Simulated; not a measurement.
Task: The mean radii <r> (bohr) of the occupied orbitals of an atom or ion are listed with their occupations. All-electron calculation, scalar-relativistic Kohn-Sham, PBE, spin-polarised, spherical densities, finite nucleus; Fermi nuclear charge, rms radius of each element as measured or else 0.836 A^(1/3) + 0.57 fm. Program: a radial shooting solver on a logarithmic mesh with Libxc functionals.

| orbital | occ. | <r> |
|---|---|---|
| 1s up | 1 | 0.01480 |
| 1s down | 1 | 0.01480 |
| 2s up | 1 | 0.06222 |
| 2s down | 1 | 0.06222 |
| 2p up | 3 | 0.05719 |
| 2p down | 3 | 0.05719 |
| 3s up | 1 | 0.1605 |
| 3s down | 1 | 0.1605 |
| 3p up | 3 | 0.1635 |
| 3p down | 3 | 0.1635 |
| 3d up | 5 | 0.1484 |
| 3d down | 5 | 0.1484 |
| 4s up | 1 | 0.3502 |
| 4s down | 1 | 0.3502 |
| 4p up | 3 | 0.3751 |
| 4p down | 3 | 0.3751 |
| 4d up | 5 | 0.3913 |
| 4d down | 5 | 0.3913 |
| 4f up | 7 | 0.3971 |
| 4f down | 7 | 0.3971 |
| 5s up | 1 | 0.7498 |
| 5s down | 1 | 0.7498 |
| 5p up | 3 | 0.8471 |
| 5p down | 3 | 0.8466 |
| 5d up | 5 | 1.031 |
| 5d down | 5 | 1.027 |
| 6s up | 1 | 1.712 |
| 6s down | 1 | 1.703 |
| 6p up | 3 | 2.069 |
| 6p down | 1 | 2.078 |

Name the element and its charge. Open shells, if any, are filled with parallel spins first.

Result: Z = 87, francium, charge +3: Fr3+ in [Hg] 6p4. The 1s radius gives Z: for a bare nucleus <r> = (2 gamma + 1)/(2Z) with gamma = sqrt(1 - (Z/c)^2), 0.01463 bohr for Z = 87, and screening makes it slightly larger (0.01480 here). The occupations add up to 84, and the charge is Z minus that.

The calculation behind this needed 0.28 s of wall time on one thread (processor not recorded).
